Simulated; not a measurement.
Calculated with an electronic-structure code (gas phase, PBE0-D4/def2-TZVP geometries, no zero-point term in ΔE). CCSD(T)/CBS is the MP2 limit (def2-TZVPP, def2-QZVPP) plus CCSD(T) − MP2 in def2-TZVPP, frozen cores. This one scheme is used for every species. Functionals use def2-TZVPP. B3LYP here is the variant with VWN-RPA as its local correlation; programs differ in this. One conformer a species, not always the lowest.

`O=CC(O)[SiH2]O` → `O=CCO` + `O[SiH]`  (silylene formation by 1,1-elimination)

Problem. Is it downhill or uphill in electronic energy at CCSD(T)/CBS, and by how much? (Estimate.)

Solution. Computed: Uphill: ΔE = +184.7 kJ/mol.

Problem. What do these levels give: PBE-D4, r2SCAN-D4, PBE0-D4, B3LYP-D4, ωB97M-V, r2SCAN, PBE0, HF/def2-TZVPP, SCS-MP2/def2-TZVPP, CCSD/def2-TZVPP, MP2/def2-QZVPP, HF/CBS(def2)? (Best estimate.)

Solution. Computed: PBE-D4 184.3, r2SCAN-D4 204.1, PBE0-D4 194.0, B3LYP-D4 179.3, ωB97M-V 179.1, r2SCAN 201.2, PBE0 184.8, HF/def2-TZVPP 164.8, SCS-MP2/def2-TZVPP 184.1, CCSD/def2-TZVPP 175.0, MP2/def2-QZVPP 199.9, HF/CBS(def2) 164.4 kJ/mol.

Largest T1 diagnostic among the species: 0.016.

The D4 term adds +16.8 kJ/mol with B3LYP and +9.2 kJ/mol with PBE0; it sums over pairs of atoms, weighted by their polarisabilities, and B3LYP, whose exchange is more repulsive, gets the larger term. From PBE to PBE0 (25 % exact exchange), in def2-TZVPP and without D4, ΔE moves by +11.0 kJ/mol. In def2-TZVPP, CCSD(T) changes the Hartree–Fock value by +14.1 kJ/mol (the triples alone add +3.9 kJ/mol) and MP2 changes it by +31.9 kJ/mol.

Wall times of runs on species here (4 to 12 atoms): PBE-D4/def2-TZVPP single point (3 runs), 0.4 to 1.9 s each; B3LYP-D4/def2-TZVPP single point (3 runs), 0.4 to 2.5 s each; MP2/def2-QZVPP single point (2 runs), 11 to 15 s each; CCSD(T)/def2-TZVPP single point (3 runs), 1 to 95 s each. They ran on 2 to 4 threads of AMD EPYC 9R45 or Arm Neoverse V2. The hosts were shared, and the program was a development build.
